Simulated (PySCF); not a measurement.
Spinor energies of Bh(64+) (bohrium, charge +64)

Start: [Kr] 4d7; 4d3/2 filled at m_j = -3/2, -1/2, +1/2, +3/2; 4d5/2 filled at m_j = +1/2, +3/2, +5/2. Calculated with PySCF 2.14 in an even-tempered Gaussian basis (15 s from 12 bohr⁻², ratio 2.8; 14 p from 16 bohr⁻², ratio 2.8; 9 d from 16 bohr⁻², ratio 2.8; 3 f from 62 bohr⁻², ratio 3): generalised Hartree-Fock with the X2C-1e Hamiltonian and a Gaussian nucleus; one run each with spin-orbit coupling (SO) switched off, then screened by Boettger's factors.

```json
{"spinor shell": "1s1/2", "electrons": "2", "ε, spin-free (eV)": "-173891.5", "ε, screened SO (eV)": "-173663.8", "weight of nominal j (screened SO)": "1.000", "rms radius, screened SO (bohr)": "0.0118"}
{"spinor shell": "2s1/2", "electrons": "2", "ε, spin-free (eV)": "-37831.3", "ε, screened SO (eV)": "-37754.7", "weight of nominal j (screened SO)": "1.000", "rms radius, screened SO (bohr)": "0.0483"}
{"spinor shell": "2p1/2", "electrons": "2", "ε, spin-free (eV)": "-30322.4", "ε, screened SO (eV)": "-36724.6", "weight of nominal j (screened SO)": "1.000", "rms radius, screened SO (bohr)": "0.0398"}
{"spinor shell": "2p3/2", "electrons": "4", "ε, spin-free (eV)": "-30322.4", "ε, screened SO (eV)": "-28351.4", "weight of nominal j (screened SO)": "1.000", "rms radius, screened SO (bohr)": "0.0515"}
{"spinor shell": "3s1/2", "electrons": "2", "ε, spin-free (eV)": "-12784.1", "ε, screened SO (eV)": "-12756.5", "weight of nominal j (screened SO)": "1.000", "rms radius, screened SO (bohr)": "0.123"}
{"spinor shell": "3p1/2", "electrons": "2", "ε, spin-free (eV)": "-10722.7", "ε, screened SO (eV)": "-12287.7", "weight of nominal j (screened SO)": "1.000", "rms radius, screened SO (bohr)": "0.116"}
{"spinor shell": "3p3/2", "electrons": "4", "ε, spin-free (eV)": "-10722.7", "ε, screened SO (eV)": "-10213.5", "weight of nominal j (screened SO)": "1.000", "rms radius, screened SO (bohr)": "0.138"}
{"spinor shell": "3d3/2", "electrons": "4", "ε, spin-free (eV)": "-9314.4", "ε, screened SO (eV)": "-9534.2", "weight of nominal j (screened SO)": "1.000", "rms radius, screened SO (bohr)": "0.118"}
{"spinor shell": "3d5/2", "electrons": "6", "ε, spin-free (eV)": "-9314.4", "ε, screened SO (eV)": "-9149.2", "weight of nominal j (screened SO)": "1.000", "rms radius, screened SO (bohr)": "0.124"}
{"spinor shell": "4s1/2", "electrons": "2", "ε, spin-free (eV)": "-5824.6", "ε, screened SO (eV)": "-5814.3", "weight of nominal j (screened SO)": "1.000", "rms radius, screened SO (bohr)": "0.257"}
{"spinor shell": "4p1/2", "electrons": "2", "ε, spin-free (eV)": "-5083.9", "ε, screened SO (eV)": "-5611.5", "weight of nominal j (screened SO)": "1.000", "rms radius, screened SO (bohr)": "0.252"}
{"spinor shell": "4p3/2", "electrons": "4", "ε, spin-free (eV)": "-5083.9", "ε, screened SO (eV)": "-4908.5", "weight of nominal j (screened SO)": "1.000", "rms radius, screened SO (bohr)": "0.289"}
{"spinor shell": "4d3/2", "electrons": "4", "ε, spin-free (eV)": "-4542.4", "ε, screened SO (eV)": "-4612.5", "weight of nominal j (screened SO)": "0.999", "rms radius, screened SO (bohr)": "0.272"}
{"spinor shell": "4d5/2", "electrons": "3", "ε, spin-free (eV)": "-4542.4", "ε, screened SO (eV)": "-4486.1", "weight of nominal j (screened SO)": "0.999", "rms radius, screened SO (bohr)": "0.281"}
```

```tsv
quantity	spin-free	screened SO
E (hartree)	-38097.59016	-38360.14894
M_J	9/2	9/2
⟨J²⟩	24.750	24.751
⟨L²⟩	12.000	17.095
⟨S²⟩	3.750	2.783
```

Each row is a mean over spinors that exchange with the open shell spreads, by up to 33.868 eV (4p3/2).

Breit and QED terms are absent; they matter most for the inner s and p1/2 levels.

Densities and radii are taken from the X2C orbitals without a picture-change correction, which distorts them close to the nucleus.

Without spin-orbit coupling the j labels of p, d and f shells carry no meaning; the spin-free column gives the mean over the occupied spinors of each nl shell.

Run times: of two timed runs behind this, the shorter took 9.5 s of wall time and the longer 20 s, on one thread of Arm Neoverse V1. The hosts were shared, so the times are rough. Work shared with other runs, such as the integrals, isn't counted.
